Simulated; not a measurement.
Pu0.1+, configuration [Hg] 5f6 6p(up 3, down 2.9) 7s2 (fractional occupations, a model configuration). Method: scalar-relativistic Kohn-Sham, PBEsol, spin-polarised, spherical densities, point nucleus; open shells are filled with parallel spins first (spin-orbit coupling, left out, can overturn this in heavy ions); computed with a radial shooting solver on a logarithmic mesh with Libxc functionals.

Unscreened Slater integrals over Kohn-Sham orbitals (cm^-1). They are taken over the spin-up orbitals.

integral    value
F0(5f,5f)  145040
F2(5f,5f)   70131
F4(5f,5f)   45146
F6(5f,5f)   32915
F0(5f,7s)   62961
G3(5f,7s)  4297.4
F0(5f,6p)  122710
F2(5f,6p)   55811
G2(5f,6p)   39966
G4(5f,6p)   28835
F0(5f,6s)  140970
G3(5f,6s)   46191
F0(7s,7s)   49863
F0(7s,6p)   61672
G1(7s,6p)  5808.4
F0(7s,6s)   62993
G0(7s,6s)  2240.9
F0(6p,6p)  112070
F2(6p,6p)   61049
F0(6p,6s)  123090
G1(6p,6s)   75811
F0(6s,6s)  139750

Derived for the open shells (J is the average intra-shell exchange parameter used in DFT+U). 5f: F4/F2 = 0.644, F6/F2 = 0.469, J = (286 F2 + 195 F4 + 250 F6)/6435 = 5764 cm^-1. 6p: J = F2/5 = 12210 cm^-1.

Cost: the calculation behind this needed 0.37 s (wall time) on one thread (processor not recorded).
